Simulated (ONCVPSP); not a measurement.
## Te: ONCV pseudisation with PBEsol, scalar-relativistic reference atom.

| Quantity | Value |
| --- | --- |
| Element | Te |
| Generator | ONCVPSP 4.0.1 |
| Type | optimised norm-conserving Vanderbilt (ONCV) |
| Functional | PBEsol |
| Relativity | scalar-relativistic |
| Frozen core | [Kr] 4d10 |
| Valence charge | 6 |
| Reference configuration | 5s2 5p4 |
| Partial waves | 5s: rc 1.45 bohr, ncon 4, nbas 8, qcut 5.1 1/bohr, 2 projectors, debl 2.8 Ha; 5p: rc 1.80 bohr, ncon 4, nbas 7, qcut 3.8 1/bohr, 2 projectors, debl 2.1 Ha |
| Local potential | polynomial inside 0.90 bohr (lpopt 5, dvloc0 2 Ha) |
| Core correction | Teter function, fcfact 3, rcfact 1.7 |

All-electron outer shells of the reference configuration (PBEsol, scalar-relativistic, ld1.x):

```json
{"shell": "4p", "level (eV)": "-114.23", "outermost node (bohr)": "0.38", "outermost maximum (bohr)": "0.74"}
{"shell": "4d", "level (eV)": "-41.59", "outermost node (bohr)": "0.36", "outermost maximum (bohr)": "0.81"}
{"shell": "5s", "level (eV)": "-15.15", "outermost node (bohr)": "0.91", "outermost maximum (bohr)": "1.80"}
{"shell": "5p", "level (eV)": "-5.97", "outermost node (bohr)": "1.00", "outermost maximum (bohr)": "2.17"}
```

Problem. Is a potential produced?

Solution. No. ONCVPSP 4.0.1 stopped with "optimize: ERROR ps0norm > uunorm, code will stop": the continuity conditions at rc already need more norm inside rc than the all-electron wave has, so norm conservation cannot be met. It happened in the s channel.

Time and hardware: the ONCVPSP run behind this lasted 0.36 s of wall time on one thread (processor not recorded). Command: `oncvpsp.x < Te.dat > Te.out`.
